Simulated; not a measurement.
Total energies of mu-SMe-B2H5 (CH8B2S) from the program at PBE0-D4/def2-TZVP, gas phase (1 Eh = 27.2114 eV = 2625.5 kJ/mol). The reference geometry is relaxed at B3LYP-D4/def2-SVP.

Cartesian coordinates in Å:
```
B -0.704 0.312 1.183
S 0.646 -0.823 0.412
C 1.640 0.318 -0.618
B -1.090 -0.790 -0.417
H -1.700 0.162 0.301
H -0.432 1.480 1.082
H -1.120 -0.146 2.214
H 2.443 0.731 0.007
H 1.007 1.126 -1.004
H 2.070 -0.257 -1.448
H -1.701 -1.800 -0.190
H -1.060 -0.312 -1.522
```

```csv
state,geometry,energy (Eh)
charge 0 singlet,reference,-490.60750
charge 1 doublet,reference,-490.21326
free B atom (doublet),–,-24.61828
free S atom (triplet),–,-397.97371
free C atom (triplet),–,-37.80537
free H atom (doublet),–,-0.50104
```

(1) Work out the vertical ionisation energy to the doublet.

(2) What is the binding energy per atom against free atoms?

(1) E(charge 1 doublet) − E(charge 0 singlet) = -490.21326 − (-490.60750) = 0.39424 Eh = 10.73 eV. For comparison, −ε of the highest occupied level is 8.65 eV at this level, 2.08 eV less.

(2) Atoms: 2 × (-24.61828) + 1 × (-397.97371) + 1 × (-37.80537) + 8 × (-0.50104) = -489.02396 Eh. Binding: -489.02396 − (-490.60750) = 1.58354 Eh = 43.09 eV, or 3.59 eV for each of 12 atoms (no zero-point energy, no counterpoise term).

Timing: of two timed runs behind this (PBE0-D4/def2-TZVP single point; inputs of 12 atoms), the shorter needed 2 s of wall time and the longer 4.3 s, on 4 threads of Intel Xeon at 2.7 GHz. Launch command: `dft run in.yaml --threads 4 --pin off --events-out ev --progress --plain --max-ram 3916MiB`. The hosts were shared, so the times are rough. The program was a development build.
